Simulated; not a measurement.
The numbers below are computed, except where a source is named.
Neutral darmstadtium, 110 electrons, occupied as [Rn] 5f14 6d9 7s1 (a chosen configuration; the ground configuration is not known).

Code: a radial shooting solver on a logarithmic mesh with Libxc functionals. Model: scalar-relativistic Kohn-Sham, LDA (Slater exchange, Perdew-Wang correlation), spin-polarised, spherical densities, point nucleus; open shells are filled with parallel spins first (spin-orbit coupling, left out, can overturn this in heavy ions); hard spherical wall at 20 bohr.

Energy parts (hartree):
part                        energy
total                  -44780.0044
kinetic                 59283.1773
electron-nucleus      -119453.2536
Hartree                 16029.9135
exchange-correlation     -639.8417

Orbitals (lengths in bohr, moments of r in powers of bohr; <r^-3> diverges for s and p1/2):
| orbital | occ. | eigenvalue (hartree) | <r^-3> | <r> |
|---|---|---|---|---|
| 1s up | 1 | -6765.403 | - | 0.01008 |
| 1s down | 1 | -6765.402 | - | 0.01008 |
| 2s up | 1 | -1365.152 | - | 0.04239 |
| 2s down | 1 | -1365.151 | - | 0.04239 |
| 2p up | 3 | -1031.767 | 106600 | 0.04257 |
| 2p down | 3 | -1031.766 | 106600 | 0.04257 |
| 3s up | 1 | -363.5486 | - | 0.1106 |
| 3s down | 1 | -363.5478 | - | 0.1106 |
| 3p up | 3 | -274.5686 | 27840 | 0.1202 |
| 3p down | 3 | -274.5678 | 27840 | 0.1202 |
| 3d up | 5 | -219.9160 | 2503 | 0.1108 |
| 3d down | 5 | -219.9149 | 2503 | 0.1108 |
| 4s up | 1 | -102.4946 | - | 0.2363 |
| 4s down | 1 | -102.4933 | - | 0.2363 |
| 4p up | 3 | -73.76021 | 8014 | 0.2649 |
| 4p down | 3 | -73.75891 | 8014 | 0.2649 |
| 4d up | 5 | -52.96791 | 677.5 | 0.2735 |
| 4d down | 5 | -52.96646 | 677.5 | 0.2735 |
| 4f up | 7 | -33.34782 | 158.8 | 0.2602 |
| 4f down | 7 | -33.34645 | 158.8 | 0.2602 |
| 5s up | 1 | -25.92860 | - | 0.4679 |
| 5s down | 1 | -25.92605 | - | 0.4679 |
| 5p up | 3 | -16.41654 | 2264 | 0.5419 |
| 5p down | 3 | -16.41393 | 2264 | 0.5418 |
| 5d up | 5 | -8.91616 | 167.2 | 0.6139 |
| 5d down | 5 | -8.91311 | 167.2 | 0.6138 |
| 6s up | 1 | -4.40841 | - | 0.9704 |
| 6s down | 1 | -4.39866 | - | 0.9694 |
| 5f up | 7 | -2.05013 | 27.25 | 0.7528 |
| 5f down | 7 | -2.04478 | 27.30 | 0.7520 |
| 6p up | 3 | -1.95352 | 422.8 | 1.230 |
| 6p down | 3 | -1.93565 | 425.7 | 1.227 |
| 7s up | 1 | -0.32163 | - | 2.614 |
| 7s down | 0 | -0.29062 | - | 2.648 |
| 6d up | 5 | -0.23054 | 14.95 | 1.941 |
| 6d down | 4 | -0.20139 | 15.10 | 1.946 |
| 7p up | 0 | -0.04151 | 19.19 | 4.629 |
| 7p down | 0 | -0.02777 | 15.32 | 5.045 |
| 7d up | 0 | 0.03541 | 0.07737 | 11.96 |
| 7d down | 0 | 0.03570 | 0.07424 | 12.04 |
| 6f up | 0 | 0.05794 | 0.0006559 | 13.37 |
| 6f down | 0 | 0.05799 | 0.0006378 | 13.38 |

The highest occupied level is 6d down at -5.480 eV. The configuration is held as typed, so some empty levels lie below it. Spin moment in Bohr magnetons: 2. The density falls to 0.001 e/bohr^3 at r = 4.43 bohr. Summed over all electrons, <r^2> = 79.34 bohr^2, which gives a Langevin (diamagnetic) susceptibility term of -62.8 x 10^-6 cm^3/mol. The pressure on the wall is 6.39e-10 GPa.

Run time: the run behind this took 0.46 s of wall time on one thread (processor not recorded).
